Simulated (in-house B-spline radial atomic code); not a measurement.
How numerical settings move a run on the americium ion Am⁺, [Rn] 5f7 7s1. Computed with an all-electron radial atomic-structure program (B-spline basis): Dirac-Kohn-Sham PBE, spherical fractional occupations, Fermi nucleus of rms radius 5.9048 fm.

Command:
```bash
python run_scf.py task.json out
```
Settings of the sound reference run:
```
Z                95
electrons        94
configuration    [Rn] 5f7 7s1
hamiltonian      dirac
method           pbe,pbe
spin_polarised   False
nucleus          fermi
rms_radius       5.9048
mass_number      243
atomic_mass      243.0614
speed_of_light   137.036
knot_spacing     0.22
spline_order     8
gauss_points     12
box_radius       35.29
max_iterations   70
damping          0.5
damped_steps     3
diis_vectors     10
tolerance        1e-08
start            Thomas-Fermi
```

Run time, properties included: 2.6 s on 1 thread of Arm Neoverse N1 (shared host).

It converges in 11 iterations to -30495.807281 hartree, with 5f7/2 at -8.20039 eV. The other runs change the listed settings, some to values that make no sense; their results aren't properties of the atom or ion. Radii are in bohr (the nuclear one in fm), a minus after a letter asks for a j subshell, and «unchanged» means within 1e-8 hartree. The run stops when the residual is below 10 × tolerance × max(1, Z/10), or a noise floor if that is larger, and the energy moves by less than 1e-8 × √|E| hartree; so very loose and very tight tolerances often act alike.

```tsv
changed settings	outcome
electrons = 96, configuration = [Rn] 5f7 7s3, max_iterations = 75	stopped with error: shell 7s holds at most 2 electrons
first_knot = 0.00105	converged in 11 iterations, energy +1.30e+00 hartree from the reference, 5f7/2 level -8.3e-04 eV
method = hf, speed_of_light = 71.27242	stopped with error: Z/c is past the critical charge
electrons = 95, configuration = [Rn] 5f7 7s1 3f1, max_iterations = 50	stopped with error: there is no 3f shell
damping = 0.95	converged in 12 iterations, energy unchanged, 5f7/2 level -4.0e-05 eV
knot_spacing = 0.15, spline_order = 10, gauss_points = 3, max_iterations = 75, damping = 0.8	not converged after 75 iterations, last residual 7.1e-02, last energy +1.47e-01 hartree from the reference
first_knot = 0.00316	converged in 11 iterations, energy +1.05e+01 hartree from the reference, 5f7/2 level -7.7e-03 eV
max_iterations = 2, damping = 0.8, diis_vectors = 2, tolerance = 0.01	not converged after 2 iterations, last residual 6.1e-01, last energy +9.39e+00 hartree from the reference
first_knot = 0.0316	converged in 11 iterations, energy +2.99e+02 hartree from the reference, 5f7/2 level -4.9e-01 eV
first_knot = 0.000105	converged in 11 iterations, energy -5.03e-05 hartree from the reference, 5f7/2 level +7.7e-07 eV
max_iterations = 8, tolerance = 1e-13	not converged after 8 iterations, last residual 9.3e-04, last energy +3.88e-05 hartree from the reference
first_knot = 1.05e-06	converged in 10 iterations, energy +4.89e-06 hartree from the reference, 5f7/2 level +2.1e-04 eV
damping = 0.2	converged in 12 iterations, energy unchanged, 5f7/2 level -9.6e-05 eV
knot_spacing = 1, spline_order = 6, max_iterations = 8, damping = 0.2	not converged after 8 iterations, last residual 1.4e-05, last energy +1.36e+03 hartree from the reference
```

**Question.** What happens with damping = 0.8?

**Answer.** Converged in 12 iterations, energy unchanged, 5f7/2 level +5.2e-05 eV.

**Question.** What happens with first_knot = 1.05e-05?

**Answer.** Converged in 11 iterations, energy +4.60e-06 hartree from the reference, 5f7/2 level +1.9e-06 eV.

**Question.** What happens with tolerance = 1e-06?

**Answer.** Converged in 10 iterations, energy unchanged, 5f7/2 level +2.1e-04 eV.

**Question.** What happens with tolerance = 1e-13?

**Answer.** Converged in 11 iterations, energy unchanged.
